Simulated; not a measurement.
Two structures of C₂H₅AlCl₂, singlet, reached by relaxing down either side of one saddle point (PBE0-D4/def2-TZVP). Energies are electronic, without zero-point energy. Basis: def2-TZVPP and def2-QZVPP; cores frozen in the correlated methods. Extrapolation: Hartree–Fock as exp(−7.88 √X), correlation as X^−2.97. First:

```
10
angstrom
Al -0.9259 -1.0806 0.7647
C -0.1336 0.6154 0.2582
C 0.9138 0.5612 -0.8520
H 0.5004 0.1572 -1.7788
Cl -2.3877 -1.1952 2.2563
Cl -0.3643 -2.8773 -0.1478
H 0.2869 1.0556 1.1711
H -0.9593 1.2840 -0.0153
H 1.3109 1.5550 -1.0761
H 1.7589 -0.0754 -0.5802
```

Second:

| atom | x (Å) | y (Å) | z (Å) |
| --- | --- | --- | --- |
| Al1 | -0.7659 | -1.1290 | -0.2317 |
| C2 | 0.5097 | 0.8873 | 0.7434 |
| C3 | 0.7072 | 0.8548 | -0.5787 |
| H4 | -0.6078 | -1.2953 | -1.7879 |
| Cl5 | -2.6022 | -0.3893 | 0.5070 |
| Cl6 | 0.2902 | -2.4619 | 1.0224 |
| H7 | 1.1774 | 0.3754 | 1.4267 |
| H8 | -0.3189 | 1.4353 | 1.1770 |
| H9 | 0.0580 | 1.3908 | -1.2636 |
| H10 | 1.5525 | 0.3320 | -1.0144 |

**Question.** Which bonds change from the first to the second?

**Answer.** C₂H₅AlCl₂ ([CH3][CH2][Al]([Cl])[Cl]) → AlHCl₂ ([Cl][AlH][Cl]) + C₂H₄ (C=C); bonds formed: Al1–H4; bonds broken: Al1–C2, C3–H4.

**Question.** Give the saddle point's structure and its height above each. (To be estimated.)

**Answer.** The calculation gives: 40.72 kcal/mol above the first and 18.36 kcal/mol above the second (CCSD(T) at an estimated basis limit (MP2 extrapolated from triple and quadruple zeta, plus CCSD(T) − MP2 in triple zeta)).
```xyz
10
angstrom
Al -0.6992 -0.9386 0.1652
C 0.4220 0.7552 0.6827
C 0.5973 0.6666 -0.7010
H -0.2434 -0.6804 -1.4049
Cl -2.7502 -0.5597 0.4127
Cl 0.2082 -2.6742 0.9239
H 1.2112 0.4058 1.3375
H -0.2845 1.4744 1.0795
H 0.0331 1.3015 -1.3747
H 1.5057 0.2495 -1.1208
```

No T1 diagnostic of these runs exceeds 0.013. The end structure is not quite a true minimum (one mode of 50i cm⁻¹).

Such eliminations are a main way in which metal alkyl precursors decompose in metal-organic vapour deposition.

Labels in which every atom is bracketed show which atoms are joined, not bond orders.

For scale, one of the runs: CCSD(T)/def2-TZVPP, 258 basis functions, launched by `dft run in.yaml --threads 4 --pin off --events-out ev --progress --plain --max-ram 9574MiB`. The run took 3 min on 4 CPU threads of an Intel Xeon (shared host), with 5.5 GiB of host memory at its peak.
